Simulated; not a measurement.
The numbers below are computed, except where a source is named.
Species: the zinc ion Zn16+. Configuration: [Ne] 3s2 3p2. Level of theory: scalar-relativistic Kohn-Sham, r2SCAN, spin-polarised, spherical densities, finite nucleus; open shells are filled with parallel spins first; meta-GGA in the generalised Kohn-Sham scheme; Fermi nuclear charge, rms radius 3.9283 fm (a radial shooting solver on a logarithmic mesh with Libxc functionals).

Unscreened Slater integrals over Kohn-Sham orbitals (hartree). They are taken over the spin-up orbitals. Empty in this configuration: 3d.

integral     value
F0(3p,3p)   1.5804
F2(3p,3p)  0.80325
F0(3p,3s)   1.5670
G1(3p,3s)   1.0316
F0(3p,2p)   2.0987
F2(3p,2p)  0.50240
G0(3p,2p)  0.20194
G2(3p,2p)  0.21772
F0(3p,2s)   2.0430
G1(3p,2s)  0.15802
F0(3p,3d)   1.6355
F2(3p,3d)  0.80220
G1(3p,3d)  0.89161
G3(3p,3d)  0.58821
F0(3s,3s)   1.5569
F0(3s,2p)   2.0424
G1(3s,2p)  0.20090
F0(3s,2s)   2.0029
G0(3s,2s)  0.16019
F0(3s,3d)   1.6221
G2(3s,3d)  0.68192
F0(2p,2p)   4.6596
F2(2p,2p)   2.2061
F0(2p,2s)   4.2853
G1(2p,2s)   2.4591
F0(2p,3d)   2.2123
F2(2p,3d)  0.60964
G1(2p,3d)  0.53755
G3(2p,3d)  0.30838
F0(2s,2s)   4.0453
F0(2s,3d)   2.1909
G2(2s,3d)  0.49820
F0(3d,3d)   1.7293
F2(3d,3d)  0.88903
F4(3d,3d)  0.57403

Derived for the open shells (J is the average intra-shell exchange parameter used in DFT+U). 3p: J = F2/5 = 0.1606 hartree; in LS coupling 1D lies 6 F2/25 = 0.1928 hartree above 3P.

Timing: the run behind this took 0.15 s of wall time on one thread (processor not recorded).
